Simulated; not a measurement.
CFGeN, SMILES `N#[C][Ge][F]` (charge 0, multiplicity 1).

Z-matrix (Å, degrees):
```
C
N 1 1.1561
Ge 1 2.0126 2 171.40
F 3 1.7566 1 95.14 2 179.89
```
Charge 0, spin multiplicity 1.

### Question
Give the natural occupations of the active orbitals, the CASSCF energy and the corrected energy for frozen-core fic-MRCISD+Q@CASSCF(6e,6o)/cc-pVTZ // B3LYP-D3(BJ)/def2-TZVP.

### Answer

```yaml
natural_occupations: 1.98, 1.94, 1.94, 0.06, 0.06, 0.02
CASSCF energy: -2267.3674 Ha
corrected_energy: -2268.0102 Ha
weight_of_the_reference: 0.885
```
